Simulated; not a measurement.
Gas-phase electronic energies from the program, PBE0-D4/def2-TZVP geometries. CBS: MP2 limit from def2 TZ/QZ plus the TZ coupled-cluster correction, frozen cores. This one scheme is used for every species. DFT in def2-TZVPP. B3LYP here is the variant with VWN-RPA as its local correlation; programs differ in this. Each species was taken in one conformer, which may not be the lowest.

Reaction (ligand exchange at the Si–O bond): `FC(F)(F)O[SiH](Cl)Cl` + H–F → `F[SiH](Cl)Cl` + `OC(F)(F)F`

Is it downhill or uphill in electronic energy at CCSD(T)/CBS, and by how much? (Estimate.)

Computed: Downhill: ΔE = -49.3 kJ/mol.

What do these levels give: B3LYP-D4, ωB97X-V, B2PLYP, HF/def2-QZVPP, SCS-MP2/def2-QZVPP, MP2/CBS(def2)? (Estimate.)

The program gave: B3LYP-D4 -52.1, ωB97X-V -54.1, B2PLYP -58.7, HF/def2-QZVPP -65.1, SCS-MP2/def2-QZVPP -52.1, MP2/CBS(def2) -47.2 kJ/mol.

Largest T1 diagnostic among the species: 0.011.

The D4 term adds +11.6 kJ/mol with B3LYP and +6.8 kJ/mol with PBE0; it sums over pairs of atoms, weighted by their polarisabilities, and B3LYP, whose exchange is more repulsive, gets the larger term. In def2-TZVPP, CCSD(T) changes the Hartree–Fock value by +13.6 kJ/mol (the triples alone add +2.0 kJ/mol) and MP2 changes it by +15.7 kJ/mol.

Wall-clock times of runs on species here (2 to 6 atoms): CCSD(T)/def2-QZVPP single point, 0.75 s; PBE0-D4/def2-TZVP vibrational analysis (3 runs), 1.2 to 60 s each. They ran on 2 threads (processor not recorded). The program was a development build.
